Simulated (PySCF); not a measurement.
Input for PySCF:
```python
from pyscf import gto, scf

mol = gto.M(
    atom='''
O    -1.03999170   -0.46775065   -0.00405004
C    -0.07158051    0.29026371    0.00151333
O     1.13823216    0.06937908    0.00197307
H    -0.35644062    1.44539027    0.00753576
''',
    basis='6-31g*',
    charge=-1,
    verbose=4,
    symmetry=True,
)

mf = scf.RHF(mol)
mf.kernel()
mf.analyze()
```

What does this run give for the nuclear repulsion energy, HOMO energy, total energy, HOMO-LUMO gap?


The nuclear repulsion energy is 63.2401 Eh, the HOMO energy comes out as -4.22 eV and the total energy is -188.179651 Ha. The HOMO-LUMO gap is 17.36 eV.
